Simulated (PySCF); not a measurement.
Run record: geometry optimisation, CH7AlO4Si2.

Method: PBE0-D3(BJ)/def2-SVP geometry optimisation, gas phase (PySCF 2.14.0). Start geometry: GFN2-xTB. The command runs a driver script over a list of jobs; the input below is this job's line of settings and its coordinates in Å.

Command:
```bash
OMP_NUM_THREADS=1 python probes_run.py task.json out
```

Input:
```
{"job": {"xc": "PBE0", "basis": "def2-SVP", "d3": "d3bj", "grid": 1, "maxiter": 40, "shake": 0.03, "kind": "geom"}, "charge": 0, "multiplicity": 1}
Al     0.129410     0.360110     0.263870
O      0.228200     1.844950     1.016200
C      0.339660     3.104060     1.593200
O      0.635640     0.100290    -1.342500
Si     0.381270    -1.307900    -2.222420
O     -0.337160    -2.413810    -1.287790
Si    -0.843340    -2.424730     0.250390
O     -0.579440    -0.932130     0.900670
H      1.311090     3.143160     2.271590
H     -0.458930     3.310600     2.302150
H      0.433110     3.878780     0.879780
H      1.756550    -1.750100    -2.461150
H     -0.590410    -0.973660    -3.332600
H     -0.112350    -3.359690     1.022000
H     -2.326070    -2.656040     0.190630
```

Output:
```
step   0  E = -1163.69471175  max force = 0.069668
step   1  E = -1163.71660064  max force = 0.015823
step   2  E = -1163.71799696  max force = 0.003305
step   3  E = -1163.71812355  max force = 0.001028
step   4  E = -1163.71814194  max force = 0.000624
step   5  E = -1163.71814712  max force = 0.000535
step   6  E = -1163.71814435  max force = 0.001013
step   7  E = -1163.71814739  max force = 0.001017
step   8  E = -1163.71815613  max force = 0.000403
optimisation converged
```

Energies in Eh; «max force» is the largest Cartesian gradient component in Eh/bohr.

How much energy does the optimisation release, in eV?

E(step 0) − E(last step) = 0.023444 Eh, which is 0.638 eV.

Give the first gradient maximum in eV/Å.

With 1 Eh/bohr = 51.422 eV/Å, 3.582 eV/Å.

Summary of the converged run: final energy -1163.71816 Eh after 8 steps; dipole 2.03 D.

Where do the atoms end?

0.096 Å rms from the input after alignment:
```
atom  x, y, z in Å
Al1    0.0593    0.4437    0.2418
O2     0.2437    1.9061    0.9772
C3     0.4148    3.1543    1.5311
O4     0.5556    0.0952   -1.3551
Si5    0.4032   -1.3279   -2.1877
O6    -0.3337   -2.4380   -1.1891
Si7   -0.9041   -2.4208    0.3750
O8    -0.6613   -0.9070    1.0002
H9     1.3493    3.2038    2.1170
H10   -0.4174    3.4048    2.2124
H11    0.4654    3.9370    0.7539
H12    1.7478   -1.8395   -2.5685
H13   -0.4488   -1.1239   -3.3906
H14   -0.1485   -3.4268    1.1703
H15   -2.3579   -2.7373    0.3562
```

Time: 3.7 min; peak memory 0.64 GiB. Hardware: one thread, Intel Xeon at 2.70 GHz (x86_64) (shared host).
Labels such as C1 count atoms from 1, the log's own numbers from 0.
